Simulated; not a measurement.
The gradient vanishes at this geometry of Ge3H7 (charge +1), reached from a start meant as [Ge3H7]+, here in pieces Ge2H4 + GeH3 (point group Cs).

```xyz
10

Ge    -3.1603    -0.0052     0.0000
Ge    -0.9321     0.2761     0.0000
Ge     3.0501    -0.1978     0.0000
H     -4.0910     1.1969     0.0000
H     -3.7569    -1.4037     0.0000
H      0.0034    -0.9280     0.0000
H     -0.2785     1.6517     0.0000
H      4.5573     0.0008     0.0000
H      2.1335     1.0117     0.0000
H      2.4743    -1.6025     0.0000
```
Charge +1, spin multiplicity 1.

Q: A frequency calculation with PBE0/def2-TZVP, restricted follows. What does it show?

A: Saddle of order 2, 281i, 141i cm⁻¹. Modes (cm⁻¹): 281i, 141i, 33, 41, 68, 103 (the lowest ones). The lowest imaginary mode moves mainly H6, H7, H4, H5. Stepping along it and relaxing lowers the energy by 58.8 kcal/mol: it rearranges (formed Ge2–Ge3), and the point group is then Cs (minimum). Another start of this set ends 9.29 kcal/mol lower than the final point (bonds 3 Ge–Ge, 8 Ge–H). At the first point: Which piece holds the charge is not read from the run.
